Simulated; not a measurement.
Reaction (redistribution): `[OH][AlH][CH2]S` + `N[SiH2]CF` → `[F][AlH][CH2]S` + `N[SiH2]CO`

Gas-phase electronic energies from the program, PBE0-D4/def2-TZVP geometries. CCSD(T)/CBS adds triple-zeta CCSD(T) − MP2 to the extrapolated MP2 energy (def2 sets, frozen cores). DFT in def2-TZVPP. B3LYP here is the variant with VWN-RPA as its local correlation; programs differ in this. HSE06 is defined as in plane-wave codes. One conformer a species, not always the lowest.

| level | ΔE (kJ/mol) | difference from CCSD(T)/CBS |
| --- | --- | --- |
| LDA (SPW92) | -51.4 | -2.1 |
| revPBE-D4 | -48.9 | 0.4 |
| BLYP-D4 | -44.4 | 4.9 |
| r2SCAN-D4 | -45.3 | 4.0 |
| B97M-V | -46.1 | 3.2 |
| PBE0-D4 | -48.2 | 1.1 |
| B3LYP-D4 | -44.5 | 4.8 |
| r2SCANh-D4 | -45.7 | 3.6 |
| HSE06-D4 | -48.1 | 1.2 |
| BHLYP-D4 | -44.0 | 5.3 |
| CAM-B3LYP-D4 | -44.3 | 5.0 |
| ωB97X-V | -45.2 | 4.1 |
| ωB97M-V | -46.0 | 3.3 |
| B2PLYP | -45.9 | 3.4 |
| PBE-QIDH | -49.6 | -0.3 |
| PBE | -47.7 | 1.6 |
| revPBE | -46.0 | 3.3 |
| BLYP | -43.2 | 6.1 |
| PBE0 | -48.0 | 1.3 |
| B3LYP | -43.8 | 5.5 |
| r2SCANh | -45.7 | 3.6 |
| r2SCAN0 | -46.4 | 2.9 |
| HSE06 | -47.9 | 1.4 |
| BHLYP | -43.8 | 5.5 |
| CAM-B3LYP | -44.1 | 5.2 |
| LC-ωPBE | -47.3 | 2.0 |
| HF/def2-SVP | -45.9 | 3.4 |
| CCSD/def2-SVP | -55.0 | -5.7 |
| CCSD(T)/def2-SVP | -55.8 | -6.5 |
| HF/def2-TZVPP | -39.2 | 10.1 |
| MP2/def2-TZVPP | -50.8 | -1.5 |
| SCS-MP2/def2-TZVPP | -47.7 | 1.6 |
| CCSD/def2-TZVPP | -47.3 | 2.0 |
| CCSD(T)/def2-TZVPP | -48.2 | 1.1 |
| HF/def2-QZVPP | -40.5 | 8.8 |
| MP2/def2-QZVPP | -51.9 | -2.6 |
| SCS-MP2/def2-QZVPP | -48.9 | 0.4 |
| HF/CBS(def2) | -40.6 | 8.7 |
| MP2/CBS(def2) | -51.9 | -2.6 |
| CCSD/CBS(def2) | -48.4 | 0.9 |
| CCSD(T)/CBS | -49.3 | 0 |

Largest T1 diagnostic among the species: 0.012.

Leaving LDA and LC-ωPBE aside and taking each functional with its dispersion term where it has one, the values spread over 5.6 kJ/mol, from PBE-QIDH to BHLYP-D4. LDA lies −3.7 kJ/mol from PBE without D4. In def2-TZVPP, CCSD(T) changes the Hartree–Fock value by −9.0 kJ/mol (the triples alone add −0.9 kJ/mol) and MP2 changes it by −11.6 kJ/mol.

CCSD(T)/CBS has its own doubt, a few kJ/mol and more with outer-core shells, so smaller differences from it don't rank the levels.

Wall times of runs on species here (8 to 11 atoms): revPBE-D4/def2-TZVPP single point (4 runs), 2.1 to 3 s each; CCSD(T)/def2-SVP single point (4 runs), 2.7 to 5.5 s each; CAM-B3LYP-D4/def2-TZVPP single point (4 runs), 3.4 to 4.8 s each; r2SCANh-D4/def2-TZVPP single point (4 runs), 5.5 to 7.5 s each; MP2/def2-QZVPP single point (4 runs), 22 to 33 s each; PBE0-D4/def2-TZVP vibrational analysis (4 runs), 2 to 3.1 min each. They ran on 2 threads of Arm Neoverse V1 or Arm Neoverse V2. The hosts were shared with other jobs. The program was a development build.
